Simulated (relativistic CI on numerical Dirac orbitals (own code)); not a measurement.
## One change at a time: Ds49+

Base calculation: Dirac-Coulomb-Breit CI, separate exchange-only KLI orbitals for each configuration, a model potential for QED, unscaled Slater integrals.

Configurations in the expansion (outside the closed core [Kr]): 4d10 4f14 5s, 4d10 4f14 5p, 4d10 4f14 5d, 4d10 4f13 5s2, 4d10 4f14 5f, 4d10 4f12 5s 5p2, 4d10 4f14 5g, 4d10 4f13 5s 5p, 4d10 4f13 5p2, 4d10 4f12 5s2 5p, 4d10 4f12 5s 5d2, 4d9 4f14 5s2, 4d10 4f13 5p 5d, 4d10 4f14 6s, 4d10 4f13 5s 5d, 4d10 4f12 5s2 5d. Levels of other configurations are missing.

The lowest level and the first level of each name with at least 55 % of one term (blank where a level has no safe partner in the second run):

```
                    Level  Base (eV)  Shift (eV)
      4d10 4f14 5s 2S_1/2      0.000       0.000
     4d10 4f14 5p 2P°_1/2    109.456      -1.744
     4d10 4f14 5p 2P°_3/2    356.650      +0.779
    4d10 4f13 5s2 2F°_7/2    375.254      -2.157
    4d10 4f13 5s2 2F°_5/2    409.190      -1.275
   4d10 4f13 5s 5p 4G_5/2    506.692      -2.976
      4d10 4f14 5d 2D_3/2    521.304      +1.115
      4d10 4f14 5d 2D_5/2    563.708      +1.869
  4d10 4f13 5s 5p 4G_11/2    721.520      -1.237
   4d10 4f13 5s 5p 2D_3/2    723.624      -1.412
   4d10 4f13 5s 5p 4F_9/2    725.554      -1.315
   4d10 4f13 5s 5p 4D_1/2    753.821      -0.557
   4d10 4f13 5s 5p 4D_3/2    756.143      -0.526
     4d10 4f14 5f 2F°_5/2    763.067      +2.370
   4d10 4f13 5s 5p 2F_5/2    773.484      -0.461
     4d10 4f14 5f 2F°_7/2    775.027      +2.697
   4d10 4f13 5p2 2H°_11/2    839.100      -2.830
    4d10 4f13 5p2 2P°_3/2    839.204      -3.083
    4d10 4f13 5p2 2D°_5/2    840.589      -3.067
    4d10 4f13 5p2 2G°_9/2    843.150      -2.925
4d10 4f12 5s2 5p 4G°_11/2    860.242      -5.922
    4d10 4f13 5p2 4F°_3/2    869.670      -2.174
```

At this charge energies of transitions that change n are usually good to better than 1 %, and those within a shell (Δn = 0) to a few per cent.

Task: One thing was changed in a second run, which moved the levels as shown. Which?
A. QED terms removed
B. non-relativistic limit
C. Breit term removed
D. configuration mixing switched off

Result: C. Breit term removed. The Breit term mainly narrows fine-structure intervals, so removing it widens them.

LS names give the leading component of a level, which can be under half, so a name can repeat, a term be missing and a line seem to break the LS rules.

Time and hardware: of two timed runs behind this, the shorter took 1.1 s of wall time and the longer 1.3 s, on one thread (processor not recorded).
